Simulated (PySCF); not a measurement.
Two-component Hartree-Fock for At⁵⁴⁺ (astatine, charge +54)

Start: [Ar] 3d10 4s2 4p1; 4p3/2 filled at m_j = +3/2. Calculated with PySCF 2.14 in an even-tempered Gaussian basis (16 s from 8.6 bohr⁻², ratio 2.8; 13 p from 11 bohr⁻², ratio 2.8; 8 d from 20 bohr⁻², ratio 2.8; 4 f from 46 bohr⁻², ratio 3): generalised Hartree-Fock with the X2C-1e Hamiltonian and a Gaussian nucleus; one run each with spin-orbit coupling (SO) screened by Boettger's factors, then bare. This is a chosen level, not necessarily the ground level.

```
spinor shell  electrons  ε, screened SO (eV)  ε, bare SO (eV)  weight of nominal j (bare SO)  rms radius, bare SO (bohr)
       1s1/2          2             -99339.4         -99336.8                          1.000                      0.0172
       2s1/2          2             -20648.1         -20647.3                          1.000                      0.0693
       2p1/2          2             -19958.2         -20016.4                          1.000                      0.0582
       3s1/2          2              -7245.9          -7245.7                          1.000                       0.175
       3p1/2          2              -6942.8          -6956.3                          1.000                       0.166
       3p3/2          4              -6320.2          -6316.3                          1.000                       0.182
       3d3/2          4              -5853.2          -5864.3                          1.000                       0.157
       3d5/2          6              -5721.6          -5714.8                          1.000                       0.162
       4s1/2          2              -3485.7          -3485.6                          1.000                       0.362
       4p3/2          1              -3174.2          -3172.9                          1.000                       0.368
```

Question: Where does 2p3/2 lie, and what is the 2p spin-orbit splitting (bare SO)?

Answer: At -17328.3 eV, 2688.1 eV above 2p1/2.

| quantity | screened SO | bare SO |
| --- | --- | --- |
| E (hartree) | -20612.63455 | -20615.26040 |
| M_J | 3/2 | 3/2 |
| ⟨J²⟩ | 3.750 | 3.750 |
| ⟨L²⟩ | 2.110 | 2.117 |
| ⟨S²⟩ | 0.859 | 0.867 |

Each row is a mean over spinors that exchange with the open shell spreads, by up to 15.711 eV (4s1/2).

Breit and QED terms are absent; they matter most for the inner s and p1/2 levels.

Densities and radii are taken from the X2C orbitals without a picture-change correction, which distorts them close to the nucleus.
